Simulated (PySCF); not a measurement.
Compound: TeF2Me2, C2H6F2Te.
SMILES: `[Te](F)(C)(C)F`

Level of theory: PBE0-D3(BJ)/def2-SVP geometry optimisation, gas phase, def2 core potentials past Kr (PySCF 2.14.0).

Take the most abundant isotopes and a rigid rotor. 

(1) Give the principal moments of inertia and the rotational constants in MHz.

(2) Classify the top.

(3) What does the inertial defect say?

(4) Give the other two planar moments, Paa and Pbb, and the rms extents of the mass along the axes.

(5) Give the coordinates in the principal-axis frame, origin at the centre of mass.

(6) Predict some low-J microwave lines.

Results:

(1) Ia = 135.39, Ib = 207.35, Ic = 237.67 u·Å²; 505379 MHz·u·Å²/I gives A = 3733, B = 2437, C = 2126 MHz.

(2) An asymmetric top; Ray's κ = -0.613.

(3) Not planar: Δ = Ic − Ia − Ib = -105.07 u·Å². For a rigid frame Δ = −2 Σ m c², so Σ m c² = 52.54 u·Å² lies off the ab plane: 12.73 from hydrogen and 39.80 from heavier atoms. The atom farthest from that plane is 1.79 Å away.

(4) Paa = Σ m a² = (Ib + Ic − Ia)/2 = 154.81 and Pbb = Σ m b² = (Ia + Ic − Ib)/2 = 82.85 u·Å². With the mass M = 197.95 u, the rms extents √(P/M) along a, b and c are 0.88, 0.65, 0.52 Å.

(5) The sense of each axis is arbitrary; atoms in the order of the calculation.
```tsv
atom	mass (u)	a (Å)	b (Å)	c (Å)
Te1	129.906	0.001	0.000	0.260
F2	18.998	1.997	-0.009	0.042
F3	18.998	-1.996	0.012	0.045
C4	12.000	-0.018	-1.592	-1.136
H5	1.008	-0.130	-2.537	-0.589
H6	1.008	0.943	-1.561	-1.662
H7	1.008	-0.882	-1.432	-1.792
C8	12.000	0.013	1.592	-1.136
H9	1.008	0.103	2.538	-0.587
H10	1.008	-0.941	1.547	-1.673
H11	1.008	0.887	1.444	-1.782
```

(6) The dipole components are |μa| = 0.00 D, |μb| = 0.01 D, |μc| = 0.95 D. Intensities carry the squares of the components, which stand as 0.00 : 0.00 : 1.00 (a : b : c). Some lines, for components of 0.1 D or more:

```json
{"type": "c", "branch": "Q", "J(Ka,Kc)": "2(1,2) ← 2(0,2)", "MHz": "1034", "lower level (cm⁻¹)": "0.455"}
{"type": "c", "branch": "Q", "J(Ka,Kc)": "1(1,1) ← 1(0,1)", "MHz": "1295", "lower level (cm⁻¹)": "0.152"}
{"type": "c", "branch": "Q", "J(Ka,Kc)": "2(2,1) ← 2(1,1)", "MHz": "3886", "lower level (cm⁻¹)": "0.521"}
{"type": "c", "branch": "R", "J(Ka,Kc)": "1(1,0) ← 0(0,0)", "MHz": "6170", "lower level (cm⁻¹)": "0.000"}
{"type": "c", "branch": "R", "J(Ka,Kc)": "2(1,1) ← 1(0,1)", "MHz": "11045", "lower level (cm⁻¹)": "0.152"}
{"type": "c", "branch": "R", "J(Ka,Kc)": "2(2,0) ← 1(1,0)", "MHz": "13374", "lower level (cm⁻¹)": "0.206"}
{"type": "c", "branch": "R", "J(Ka,Kc)": "2(2,1) ← 1(1,1)", "MHz": "13636", "lower level (cm⁻¹)": "0.195"}
```

Stationary, but not proved a minimum. Zero-point vibration and centrifugal distortion are left out. A rigid rotor knows nothing of internal rotation, which can split or shift real lines.

On an AMD EPYC 7R13 with one thread, no GPU, on a shared host, this took 35 s of wall time and 0.45 GiB of memory at its peak. This is the geometry optimisation.
